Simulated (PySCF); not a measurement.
C$_{2}$H$_{6}$NO (SMILES CC([NH3+])=O), charge +1, singlet, at a GFN2-xTB geometry.

Input for PySCF:
```python
from pyscf import gto, scf, cc

mol = gto.Mole()
mol.atom = '''
    O     0.41974200    1.33598813    0.18594172
    C    -0.05433820    0.28311540    0.03863750
    N     1.00959146   -0.91424379   -0.16218644
    C    -1.41945678   -0.23474152    0.00307779
    H     0.77324402   -1.74122776    0.39821567
    H    -2.11338732    0.59558687   -0.12576523
    H    -1.57243450   -0.96617115   -0.78766538
    H    -1.65640409   -0.71484187    0.95515845
    H     1.93981953   -0.56467732    0.10965851
    H     1.04685615   -1.18711072   -1.15212253
'''
mol.basis = 'sto-3g'
mol.charge = 1
mol.verbose = 4
mol.build()

mf = scf.RHF(mol)
mf.kernel()

mycc = cc.CCSD(mf, frozen=5)
mycc.kernel()
et = mycc.ccsd_t()
print('E(CCSD(T)) = %.10f' % (mycc.e_tot + et))
```

The five frozen orbitals are the four 1s cores and the lowest valence orbital, so this is not the usual frozen-core energy.

Question: What does this run give for the SCF-reference HOMO energy, number of basis functions, nuclear repulsion energy, coupled-cluster correlation energy (without the perturbative part), total energy?

Answer: 
```yaml
SCF-reference HOMO energy: -17.20 eV
number_of_basis_functions: 26
nuclear_repulsion_energy: 128.0289 Eh
coupled-cluster correlation energy (without the perturbative part): -0.2601 Eh
total_energy: -205.9514 Eh
```
